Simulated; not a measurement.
`C[O][Y]([NH2])[NH2]` + H₂O → `[NH2][Y]([NH2])[OH]` + CH₃OH  (formal hydrolysis of a Y–O bond)

Gas-phase electronic energies from the program, PBE0-D4/def2-TZVP geometries. CBS: MP2 limit from def2 TZ/QZ plus the TZ coupled-cluster correction, frozen cores. This one scheme is used for every species. DFT in def2-TZVPP. HSE06 is defined as in plane-wave codes. def2 core potentials past Kr. For Y outer-core shells are correlated without core-valence functions, which leaves a few kJ/mol of doubt a bond. Each species was taken in one conformer, which may not be the lowest.

`C[O][Y]([NH2])[NH2]`:

```xyz
12

C     2.643    0.294   -0.011
O     1.268    0.138    0.000
Y    -0.747   -0.084    0.004
N    -1.865   -0.034   -1.841
N    -1.815   -0.373    1.855
H     2.988    0.776   -0.936
H     2.984    0.913    0.830
H     3.157   -0.673    0.066
H    -2.869   -0.135   -1.944
H    -1.502    0.092   -2.778
H    -2.816   -0.493    1.966
H    -1.426   -0.419    2.790
```

H₂O:

Z-matrix (Å, degrees):
```
O
H 1 0.960
H 1 0.960 2 105.1
```

`[NH2][Y]([NH2])[OH]`:

```xyz
9

N    -1.075    1.105    1.284
Y     0.292    0.131   -0.069
N    -0.324   -1.737   -0.951
O     2.099    0.946   -0.499
H    -0.938    1.980    1.776
H    -1.994    0.775    1.556
H    -1.203   -2.217   -0.797
H     0.197   -2.313   -1.601
H     2.946    1.330   -0.700
```

CH₃OH:

Z-matrix (Å, degrees):
```
C
O 1 1.409
H 1 1.097 2 112.4
H 1 1.090 2 107.0 3 -118.5
H 1 1.097 2 112.4 3 123.0
H 2 0.959 1 108.5 3 -61.6
```

Problem. Is it downhill or uphill in electronic energy at CCSD(T)/CBS, and by how much? (An estimate is asked.)

Solution. Computed: Uphill: ΔE = +1.2 kcal/mol.

Problem. What do these levels give: r2SCANh-D4, r2SCAN0-D4, PBE-QIDH, HSE06, LC-ωPBE, CCSD(T)/def2-SVP? (Best estimate.)

Solution. The calculation gave: r2SCANh-D4 0.7, r2SCAN0-D4 0.7, PBE-QIDH 0.9, HSE06 0.5, LC-ωPBE -0.1, CCSD(T)/def2-SVP 1.2 kcal/mol.

Largest T1 diagnostic among the species: 0.013.

In def2-TZVPP, CCSD(T) changes the Hartree–Fock value by +1.5 kcal/mol (the triples alone add +0.3 kcal/mol) and MP2 changes it by +1.6 kcal/mol. Leaving LDA and LC-ωPBE aside and taking each functional with its dispersion term where it has one, the values, not all of them listed here, spread over 0.9 kcal/mol, from ωB97X-V to revPBE-D4.

Wall-clock times of runs on species here (3 to 12 atoms): revPBE-D4/def2-TZVPP single point (4 runs), 0.2 to 7 s each; PBE-D4/def2-TZVPP single point (4 runs), 0.25 to 8.5 s each; r2SCAN0-D4/def2-TZVPP single point (4 runs), 0.4 to 13 s each; wB97X-V/def2-TZVPP single point (4 runs), 0.5 to 30 s each; PBE0-D4/def2-TZVP relaxation (4 runs), 0.8 s to 3.3 min each; PBE0-D4/def2-TZVP vibrational analysis (4 runs), 0.8 s to 7 min each. They ran on 2 to 4 threads of AMD EPYC or Arm Neoverse V1 (where recorded). Some hosts were shared with other jobs. The program was a development build.
